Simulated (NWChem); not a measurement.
```tsv
	SMILES	formula	geometry optimised at
A	C=C1N=CC=N1	C4H4N2	B3LYP/6-31G* (spherical d)
B	C=C=C(N)C#N	C4H4N2	B3LYP/6-31G* (spherical d)
C	N#CCCC#N	C4H4N2	B3LYP/6-31G* (spherical d)
D	C=C1C=NC=N1	C4H4N2	B3LYP/6-31G* (spherical d)
```

### Question
Rank by dipole moment, lowest first, as NWChem gives it at Hartree-Fock/def2-TZVP. Flexible species stand in one conformer each, which need not be the lowest.

### Answer
C (0.00 D), A (1.05 D), D (2.58 D), B (4.83 D)
